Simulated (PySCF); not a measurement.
Cost against size for one kind of job: delta-SCF UKS SCAN, pcX-2 on the ionised atom, pcseg-1 elsewhere, spin-free X2C (PySCF). Hardware: one thread of an Arm Neoverse V1, on a shared host. Other jobs ran on the host; a repeat could differ by tens of per cent or more. Peak memory is the resident size of the whole Python process, interpreter and libraries included.

| species (SMILES) | atoms | electrons | basis functions | SCF cycles | core holes | wall time | peak memory |
| --- | --- | --- | --- | --- | --- | --- | --- |
| [Cl][GeH2][NH][GeH3] | 10 | 94 | 158 | 42 | 3 | ? | ? |
| FC/C=C/O[SiH3] | 13 | 56 | 165 | 121 | 7 | 43 s | 0.65 GiB |
| F[C@@H]1CCO[SiH2]1 | 13 | 56 | 165 | 113 | 7 | ? | ? |
| C/C(F)=C\O[SiH3] | 13 | 56 | 165 | 120 | 7 | 44 s | 0.54 GiB |
| [SiH3][Se][SiH2][O][GeH3] | 13 | 110 | 186 | 73 | 5 | 38 s | 0.66 GiB |
| C=[CH][GeH2][Ge@@H]([CH3])[SiH3] | 18 | 108 | 216 | 85 | 5 | ? | ? |

Task: Estimate the withheld figures.

Result: `[Cl][GeH2][NH][GeH3]`: 17 s, 0.46 GiB; `F[C@@H]1CCO[SiH2]1`: 50 s, 0.61 GiB; `C=[CH][GeH2][Ge@@H]([CH3])[SiH3]`: 63 s, 0.85 GiB.

Task: Which species took longest, and how many times the shortest run?

Result: `C=[CH][GeH2][Ge@@H]([CH3])[SiH3]`, at 63 s: about 3.7 times the shortest (17 s).
